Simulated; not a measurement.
Reaction (redistribution): `ClB1CO1` + `B[SiH](C)S` → `BB1CO1` + `C[SiH](S)Cl`

Gas-phase electronic energies from the program, PBE0-D4/def2-TZVP geometries. CBS: MP2 limit from def2 TZ/QZ plus the TZ coupled-cluster correction, frozen cores. DFT in def2-TZVPP. B3LYP here is the variant with VWN-RPA as its local correlation; programs differ in this. HSE06 is defined as in plane-wave codes. Each species was taken in one conformer, which may not be the lowest.

```json
{"level": "LDA (SPW92)", "ΔE (kcal/mol)": "-12.9", "difference from CCSD(T)/CBS": "-0.5"}
{"level": "PBE-D4", "ΔE (kcal/mol)": "-12.4", "difference from CCSD(T)/CBS": "0.0"}
{"level": "revPBE-D4", "ΔE (kcal/mol)": "-12.2", "difference from CCSD(T)/CBS": "0.2"}
{"level": "BLYP-D4", "ΔE (kcal/mol)": "-12.9", "difference from CCSD(T)/CBS": "-0.5"}
{"level": "r2SCAN-D4", "ΔE (kcal/mol)": "-13.5", "difference from CCSD(T)/CBS": "-1.1"}
{"level": "B97M-V", "ΔE (kcal/mol)": "-13.6", "difference from CCSD(T)/CBS": "-1.2"}
{"level": "PBE0-D4", "ΔE (kcal/mol)": "-12.4", "difference from CCSD(T)/CBS": "0.0"}
{"level": "B3LYP-D4", "ΔE (kcal/mol)": "-12.9", "difference from CCSD(T)/CBS": "-0.5"}
{"level": "r2SCANh-D4", "ΔE (kcal/mol)": "-13.3", "difference from CCSD(T)/CBS": "-0.9"}
{"level": "r2SCAN0-D4", "ΔE (kcal/mol)": "-13.1", "difference from CCSD(T)/CBS": "-0.7"}
{"level": "HSE06-D4", "ΔE (kcal/mol)": "-12.4", "difference from CCSD(T)/CBS": "0.0"}
{"level": "BHLYP-D4", "ΔE (kcal/mol)": "-13.3", "difference from CCSD(T)/CBS": "-0.9"}
{"level": "CAM-B3LYP-D4", "ΔE (kcal/mol)": "-13.0", "difference from CCSD(T)/CBS": "-0.6"}
{"level": "ωB97X-V", "ΔE (kcal/mol)": "-12.6", "difference from CCSD(T)/CBS": "-0.2"}
{"level": "ωB97M-V", "ΔE (kcal/mol)": "-13.2", "difference from CCSD(T)/CBS": "-0.8"}
{"level": "PBE-QIDH", "ΔE (kcal/mol)": "-12.2", "difference from CCSD(T)/CBS": "0.2"}
{"level": "revPBE", "ΔE (kcal/mol)": "-12.1", "difference from CCSD(T)/CBS": "0.3"}
{"level": "BLYP", "ΔE (kcal/mol)": "-12.8", "difference from CCSD(T)/CBS": "-0.4"}
{"level": "r2SCAN", "ΔE (kcal/mol)": "-13.5", "difference from CCSD(T)/CBS": "-1.1"}
{"level": "PBE0", "ΔE (kcal/mol)": "-12.3", "difference from CCSD(T)/CBS": "0.1"}
{"level": "B3LYP", "ΔE (kcal/mol)": "-12.8", "difference from CCSD(T)/CBS": "-0.4"}
{"level": "r2SCAN0", "ΔE (kcal/mol)": "-13.1", "difference from CCSD(T)/CBS": "-0.7"}
{"level": "BHLYP", "ΔE (kcal/mol)": "-13.1", "difference from CCSD(T)/CBS": "-0.7"}
{"level": "CAM-B3LYP", "ΔE (kcal/mol)": "-13.0", "difference from CCSD(T)/CBS": "-0.6"}
{"level": "LC-ωPBE", "ΔE (kcal/mol)": "-12.4", "difference from CCSD(T)/CBS": "0.0"}
{"level": "RPA@PBE/def2-TZVPP", "ΔE (kcal/mol)": "-9.7", "difference from CCSD(T)/CBS": "2.7"}
{"level": "HF/def2-SVP", "ΔE (kcal/mol)": "-9.9", "difference from CCSD(T)/CBS": "2.5"}
{"level": "MP2/def2-SVP", "ΔE (kcal/mol)": "-7.4", "difference from CCSD(T)/CBS": "5.0"}
{"level": "CCSD/def2-SVP", "ΔE (kcal/mol)": "-7.3", "difference from CCSD(T)/CBS": "5.1"}
{"level": "CCSD(T)/def2-SVP", "ΔE (kcal/mol)": "-6.9", "difference from CCSD(T)/CBS": "5.5"}
{"level": "MP2/def2-TZVPP", "ΔE (kcal/mol)": "-11.8", "difference from CCSD(T)/CBS": "0.6"}
{"level": "SCS-MP2/def2-TZVPP", "ΔE (kcal/mol)": "-11.5", "difference from CCSD(T)/CBS": "0.9"}
{"level": "CCSD/def2-TZVPP", "ΔE (kcal/mol)": "-11.3", "difference from CCSD(T)/CBS": "1.1"}
{"level": "CCSD(T)/def2-TZVPP", "ΔE (kcal/mol)": "-11.0", "difference from CCSD(T)/CBS": "1.4"}
{"level": "HF/def2-QZVPP", "ΔE (kcal/mol)": "-13.1", "difference from CCSD(T)/CBS": "-0.7"}
{"level": "MP2/def2-QZVPP", "ΔE (kcal/mol)": "-12.7", "difference from CCSD(T)/CBS": "-0.3"}
{"level": "SCS-MP2/def2-QZVPP", "ΔE (kcal/mol)": "-12.4", "difference from CCSD(T)/CBS": "0.0"}
{"level": "HF/CBS(def2)", "ΔE (kcal/mol)": "-13.1", "difference from CCSD(T)/CBS": "-0.7"}
{"level": "MP2/CBS(def2)", "ΔE (kcal/mol)": "-13.2", "difference from CCSD(T)/CBS": "-0.8"}
{"level": "CCSD/CBS(def2)", "ΔE (kcal/mol)": "-12.7", "difference from CCSD(T)/CBS": "-0.3"}
{"level": "CCSD(T)/CBS", "ΔE (kcal/mol)": "-12.4", "difference from CCSD(T)/CBS": "0"}
```

Largest T1 diagnostic among the species: 0.016.

At CCSD(T), def2-SVP lies +5.5 kcal/mol from the extrapolated value and def2-TZVPP +1.4 kcal/mol. In def2-TZVPP, CCSD(T) changes the Hartree–Fock value by +1.8 kcal/mol (the triples alone add +0.3 kcal/mol) and MP2 changes it by +1.0 kcal/mol. Leaving LDA and LC-ωPBE aside and taking each functional with its dispersion term where it has one, the values spread over 1.4 kcal/mol, from B97M-V to revPBE-D4.

CCSD(T)/CBS has its own doubt, a few kJ/mol and more with outer-core shells, so smaller differences from it don't rank the levels.

Wall-clock times of runs on species here (6 to 11 atoms): revPBE-D4/def2-TZVPP single point (4 runs), 1.6 to 5.5 s each; PBE-D4/def2-TZVPP single point (4 runs), 1.9 to 7 s each; r2SCAN-D4/def2-TZVPP single point (4 runs), 3.6 to 13 s each; r2SCANh-D4/def2-TZVPP single point (4 runs), 3.6 to 14 s each; wB97M-V/def2-TZVPP single point (4 runs), 7.5 to 31 s each; PBE0-D4/def2-TZVP vibrational analysis (4 runs), 60 s to 5.8 min each. They ran on 2 threads of Arm Neoverse N1 or Arm Neoverse V1 (where recorded). Some hosts were shared, and the program was a development build.
